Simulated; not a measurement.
Ideal-gas functions of F2Ge2H4, SMILES `[F][GeH]([F])[GeH3]` at 800 K and 1 bar, from a frequency run at PBE0-D4/def2-TZVP.

Molar mass 187.25 g/mol, point group Cs (symmetry number 1), electronic degeneracy 1, moments of inertia 97.511, 353.203, 403.943 u Å². Harmonic wavenumbers (cm⁻¹, unscaled): 64, 110, 146, 231, 275, 467, 468, 681, 703, 726, 729, 793, 875, 877, 2155, 2168, 2178, 2189.

Use S(trans) = R[1.5 ln M + 2.5 ln T − 1.1517]; rotational temperatures θ = 24.2544 K / I; S(rot) = R[ln(√π/σ · √(T³/θAθBθC)) + 1.5]; for each mode x = 1.438777 ν̃/T, S = R[x/(eˣ − 1) − ln(1 − e⁻ˣ)] and H = RT x/(eˣ − 1); 1 cm⁻¹ = 0.0119627 kJ/mol; R = 8.31446 J/(mol·K).

Q: By hand: the entropy, in J/(mol·K).

A: Translation 194.6. Rotation: θ = 0.2487, 0.0687, 0.06 K, giving 129.2. Vibration, mode by mode: 26.29, 21.80, 19.46, 15.68, 14.25, 10.01, 9.99, 7.13, 6.90, 6.66, 6.63, 6.03, 5.35, 5.34, 0.86, 0.84, 0.83, 0.82, in all 164.9. Electronic 0.0. Sum 488.7 J/(mol·K).

Q: By hand: H − E and G − E in kJ/mol, counted from the electronic energy.

A: Zero-point energy ½ × 15835 × 0.0119627 = 94.7; thermal vibration 60.8; translation, rotation and pV give 4 RT = 26.6. H − E = 182.1 kJ/mol, and G − E = 182.1 − 800 × 488.7/1000 = -208.9 kJ/mol.

Vibration gives 34 % of the entropy, 67.6 J/(mol·K) of it from the modes under 150 cm⁻¹: soft modes count most, and the harmonic formula is weakest for them.

Wall times of runs on this molecule (8 atoms): PBE0-D4/def2-TZVP relaxation, 20 s; PBE0-D4/def2-TZVP vibrational analysis, 2.4 min. They ran on one NVIDIA H100 GPU, with 2 threads of AMD EPYC 7R13. The hosts and some GPUs were shared, and the program was a development build.
